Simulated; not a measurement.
Correlation energies from several functionals, in hartree. Species: He [He]; Ba [Xe] 6s2; Sr35+ [He] 2s1; N [He] 2s2 2p3; Cn [Rn] 5f14 6d10 7s2. All-electron calculation, non-relativistic Kohn-Sham, PBE, spin-polarised, spherical densities, point nucleus. Program: a radial shooting solver on a logarithmic mesh with Libxc functionals. Every spin shell is full or empty, so the densities are truly spherical. Functionals are evaluated on that one density, not self-consistently.

functional	He	Ba	Sr35+	N	Cn
PW92	-0.11173	-5.3562	-0.34350	-0.42616	-12.205
PZ	-0.11155	-5.3572	-0.34391	-0.42060	-12.223
Chachiyo	-0.10869	-5.2879	-0.34058	-0.41254	-12.085
PBE	-0.041064	-3.0091	-0.058856	-0.17861	-7.4206
PBEsol	-0.051601	-3.4026	-0.077913	-0.21466	-8.2425
P86	-0.042972	-3.4225	-0.22925	-0.19573	-8.2945
PW91	-0.044958	-3.2492	-0.089201	-0.19689	-7.9250
AM05	-0.097180	-4.9953	-0.30083	-0.37988	-11.581
OP (B88)	-0.051122	-2.7457	-0.090535	-0.19313	-6.1745
TPSS	-0.042310	-3.0117	-0.057336	-0.18346	-7.4158
revTPSS	-0.045420	-3.0496	-0.059198	-0.19172	-7.4677
SCAN	-0.037704	-3.0165	-0.062672	-0.18043	-7.4755
B95	-0.041619	-3.6881	-0.12216	-0.19051	-9.2860

Cost: 5 timed runs behind this needed 0.11 to 0.53 s of wall time each (median 0.15 s), on one thread (processor not recorded).
